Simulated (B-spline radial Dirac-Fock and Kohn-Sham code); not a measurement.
**Cf¹³⁺: scattering cross sections and density moments**

System: Cf¹³⁺, configuration [Xe] 4f14 5d10 5f3 6s2 6p2.

Level of theory: configuration-average Dirac-Fock orbitals; a radial atomic solver.

| Item | Value |
| --- | --- |
| Sum of ⟨r⟩ | 33.03 bohr |
| Sum of ⟨r²⟩ | 23.42 bohr² |
| Sum of ⟨1/r⟩ | 876.04 per bohr |
| Langevin diamagnetic susceptibility | -18.5 × 10⁻⁶ cm³/mol |
| Lamb shielding (α²/3)Σ⟨1/r⟩ | 15550 ppm |

Coherent scattering is the Thomson cross section weighted by f₀², without anomalous dispersion; incoherent scattering is Klein-Nishina weighted by S. The Lamb formula is the non-relativistic shielding expression. Electron correlation is left out.

```
hν (keV)  coherent (b)  incoherent (b)  incoherent per electron (b)
       1          4744          0.3482                      0.00410
  8.0478          2824           9.233                        0.109
 17.4793          1413           18.32                        0.216
      20          1213           20.06                        0.236
      30         723.0           25.04                        0.295
      50         353.3           30.41                        0.358
     200         35.51           31.06                        0.365
     500         6.677           23.70                        0.279
```

Incoherent scattering overtakes coherent scattering between 200 and 500 keV.

Values without a named source are computed, but for edge energies of neutral atoms, which are taken from tables.
